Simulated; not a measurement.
Reactions of C₄H₆F₂, SMILES `CCC(F)=CF`.

Gas-phase electronic energies from the program, PBE0-D4/def2-TZVP geometries. CCSD(T)/CBS is the MP2 limit (def2-TZVPP, def2-QZVPP) plus CCSD(T) − MP2 in def2-TZVPP, frozen cores. This one scheme is used for every species, atoms too. Double bonds are as drawn, so ΔE can hold a change between cis and trans. Functionals use def2-TZVPP. No spin–orbit coupling; open shells (•) take unrestricted orbitals. Spin–orbit coupling would lower the free atoms: a little for C, F. Elements past krypton have def2 core potentials. For Sn outer-core shells are correlated without core-valence functions, so the limit isn't a true one: a few kJ/mol of doubt a bond, and 10 to 20 or more in all where bonds break to atoms. Each species was taken in one conformer, which may not be the lowest.

```
                                                                             reaction  HF/CBS(def2) (kJ/mol)  MP2/CBS(def2) (kJ/mol)  r2SCAN-D4 (kJ/mol)
                                              `CC/C(F)=C\F` + H₂ → `C/C(F)=C\F` + CH₄                    -87                     -65                 -71
                           `CC/C(F)=C\F` + `[NH2][SnH3]` → `CC[NH][SnH3]` + `F/C=C/F`                     59                      63                  65
                                        `CC/C(F)=C\F` + `C=CS` → `C=CSCC` + `F/C=C/F`                     32                      17                  22
                                                   `CC/C(F)=C\F` → 4 C• + 2 F• + 6 H•                   3583                    4998                4923
                                     `CC/C(F)=C\F` → `C/C(F)=C\F` + `[CH2]` (triplet)                    287                     448                 410
                                            `CC/C(F)=C\F` + H₂O → `CC/C(O)=C/F` + H–F                    -17                     -34                 -24
                                     `CC/C(F)=C\F` + `C=CF` → `F/C=C/C(F)=C\F` + `CC`                     -7                      -9                 -19
                                            `CC/C(F)=C\F` + H–F → `F/C=C(\F)CF` + CH₄                     30                      67                  41
                                         `CC/C(F)=C\F` + CH₃OH → `CO/C(F)=C/F` + `CC`                     18                      32                  17
`CC/C(F)=C\F` + `[AlH2][B]([SiH3])[SiH3]` → `C[SiH2][B]([AlH2])[SiH3]` + `C/C(F)=C\F`                    -34                     -42                 -43
```

(1) Give the CCSD(T)/CBS values in the same order. (Estimate.)

Largest T1 diagnostic: 0.015, for `[AlH2][B]([SiH3])[SiH3]`.

Results:

(1) Computed: -68, 60, 21, 4892, 435, -28, -7, 57, 29, -40 kJ/mol.

Wall times of runs on species here (2 to 15 atoms): PBE0-D4/def2-TZVPP single point (21 runs), 0.05 to 6.5 s each on 2 to 4 threads, plus one NVIDIA H100 GPU for one of the runs; r2SCAN-D4/def2-TZVPP single point (21 runs), 0.2 to 9.1 s each on 2 to 4 threads, plus one NVIDIA H100 GPU for one of the runs; CCSD(T)/def2-QZVPP single point (8 runs), 0.15 s to 5.6 min each on 2 to 4 threads; CCSD(T)/def2-TZVPP single point (21 runs), 0.1 s to 19 min each on 2 to 4 threads, plus one NVIDIA H100 GPU for one of the runs; MP2/def2-QZVPP single point (13 runs), 4.3 to 43 s each on 2 to 4 threads, plus one NVIDIA H100 GPU for one of the runs; PBE0-D4/def2-TZVP vibrational analysis (17 runs), 0.15 s to 3.7 min each on 2 to 4 threads. They ran on various AMD EPYC, Arm Neoverse and Intel Xeon processors (where recorded). Some hosts and some GPUs were shared, and the program was a development build.
